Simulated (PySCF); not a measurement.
## Computed properties of Al2(mu-H)2(H)4 (Al2H6), SMILES [AlH3].[AlH3] (of the two monomers; the molecule is their bridged dimer), neutral, multiplicity 1

Al2(mu-H)2(H)4 (Al2H6), SMILES [AlH3].[AlH3] (of the two monomers; the molecule is their bridged dimer), neutral, multiplicity 1. Coordinates come from a B3LYP-D3(BJ)/def2-TZVP optimisation. The isomer is the one that the SMILES or the coordinates give; other isomers of the formula were not compared. Other conformers were not sampled. All values are computed for the isolated molecule unless a solvent is named; none is compared with measurement here.

**Structure.** The optimised structure has D2h symmetry. All 18 harmonic modes at B3LYP-D3(BJ)/def2-TZVP (PySCF) are real, so it is a minimum.

**Vibrations.** The strongest infrared lines (harmonic, unscaled, degenerate partners summed) lie at 1480 cm⁻¹ (1053 km/mol, H 97 %), 717 cm⁻¹ (623 km/mol, H 94 %), 1982 cm⁻¹ (401 km/mol, H 94 %). The softest mode is at 217 cm⁻¹ and the zero-point energy is 27.5 kcal/mol.

**Electronic structure.** r2SCAN/def2-TZVPD (PySCF) places the frontier levels at -7.67 and -1.53 eV, a gap of 6.14 eV, and gives a dipole moment of 0.00 D and a mean polarisability of 63.2 bohr³.

**Excitations.** TDA-PBE0/def2-SVPD (PySCF) has S1 at 6.21 eV (200 nm, f = 0.000, dark); the most intense of the 10 singlets computed lies at 7.93 eV (f = 0.12). T1 (TDA) is at 5.79 eV, 0.42 eV under S1. No vertical singlet excitation falls in the visible range (under 3.1 eV).

**NMR.** GIAO shifts at B3LYP/pcSseg-2 (PySCF) (non-relativistic, atoms alike by connectivity averaged): ¹H from 2.7 to 4.4 ppm against TMS.
